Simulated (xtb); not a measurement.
The xtb input:
```
$ xtb mol.xyz --gfn 2 --chrg -1 --uhf 0 --json

# file mol.xyz
9

C      2.30853165    -0.06124668     0.28812267
Se     0.87768123    -0.00698904    -0.81675342
Se    -0.88278469     0.33984896     0.72117647
C     -2.06110649    -1.09588853     0.08010713
H      3.25877874     0.25226894    -0.09955231
H      2.26244548    -0.59176538     1.22136528
H     -3.00106600    -1.00031106     0.61630580
H     -2.22583607    -0.97469071    -0.98715619
H     -1.60535522    -2.05992744     0.28927526
```

Q: What is the computed total energy (GFN2-xTB run with xtb)?

A: -13.3429 Eh

Q: Give the HOMO-LUMO gap at the level GFN2-xTB.

A: 1.25 eV

Q: Predict the partial charges in atom order from GFN2-xTB.

A: C1 -0.10, Se2 -0.47, Se3 -0.43, C4 -0.01, H5 -0.03, H6 -0.03, H7 0.02, H8 0.03, H9 0.03
